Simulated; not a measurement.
# Worked example: CH4 + C2H8OSi → SiH3(CH3) + C2H6O

Species: CH4 (methane) `C`, singlet; C2H8OSi `CCO[SiH3]`, singlet; SiH3(CH3) (methylsilane), singlet; C2H6O (ethanol) `CCO`, singlet. The partners trade H for SiH3: C–H and O–SiH3 bonds give way to C–SiH3 and O–H.

Shapes, held fixed at every level: PBE0-D4/def2-TZVP. Flexible molecules stand in one conformer, not always the lowest. Programs: an electronic-structure code. The zero-point and thermal change to 298 K, harmonic and unscaled (PBE0-D4/def2-TZVP), is -0.3 kJ/mol.

At CCSD(T)/CBS estimate; 1 Eh = 2625.50 kJ/mol:

```
  species  energy (Eh)
      CH4   -40.462061
  C2H8OSi  -445.196142
SiH3(CH3)  -330.739164
    C2H6O  -154.882558
```

Work out ΔH(298 K) of the reaction at this level.


1. Products less reactants: (-330.739164) + (-154.882558) − [(-40.462061) + (-445.196142)] = 0.036481 Eh = +95.8 kJ/mol.
2. With the thermal change: +95.8 + (-0.3) = +95.5 kJ/mol.

Other levels give +83.9 (SPW92/def2-TZVPP) to +98.8 kJ/mol (MP2/def2-TZVPP). No measured value is set beside it here. The CBS estimate extrapolates MP2 from def2-TZVPP and def2-QZVPP and adds CCSD(T) − MP2 in the triple-zeta set, cores frozen.

Run times: 20 of the runs behind this (inputs of 5 to 12 atoms) took 0.2 s to 2 min of wall time each (median 2.3 s), on 2 to 4 threads of Arm Neoverse V1 or Arm Neoverse V2 (where recorded). Some hosts were shared, and the program was a development build.
